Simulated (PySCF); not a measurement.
Isomers of C3H10O2Si, one conformer each. Computed with core-valence-separated Tamm–Dancoff BHandHLYP/aug-pcX-1 (pcseg-1 on H, def2-SVPD on Si) in PySCF, non-relativistic, gas phase, PBE0-D3(BJ)/def2-SVP geometry. BHandHLYP without relativity tends to put these K edges a few eV too low, so spacings mean more than positions.

P. `CO[SiH](C)OC`
Q. `CC(C)O[SiH2]O`

Main lines, eV (oscillator strength):
1. C K: 285.9 (0.062), 286.8 (0.047), 287.1 (0.013), 287.2 (0.024), 287.5 (0.012); O K: 533.2 (0.012), 533.6 (0.008), 533.7 (0.011), 533.8 (0.010), 534.0 (0.011)
2. C K: 285.3 (0.011), 285.4 (0.012), 286.0 (0.057), 286.1 (0.024), 286.1 (0.024); O K: 531.9 (0.017), 533.0 (0.007), 533.3 (0.012), 533.8 (0.017), 533.9 (0.009)
Listed: the first five lines at most of each edge with a tenth or more of its strongest line's intensity; roots within 0.03 eV on the same or equivalent atoms are summed. Only the lowest roots were sought, and the top ones are left out.

Q: Which spectrum belongs to which isomer?

A: 1 = P, 2 = Q.
- P: first C line listed at 285.9 eV, hole on the Si-methyl carbon; first O line listed at 533.2 eV, hole on the silyl ether oxygen.
- Q: first C line listed at 285.3 eV, hole on the methyl carbon; first O line listed at 531.9 eV, hole on the silanol oxygen.

Q: What are the ground-state energies of the isomers at BHandHLYP/aug-pcX-1 (pcseg-1 on H, def2-SVPD on Si), relative to the lowest?

A: P 22.9, Q 0.0 kJ/mol (electronic energies on these geometries, no dispersion or zero-point terms).

Run times: of two timed runs behind this (inputs of 16 atoms), the shorter took 20 s of wall time and the longer 36 s, on one thread (processor not recorded).
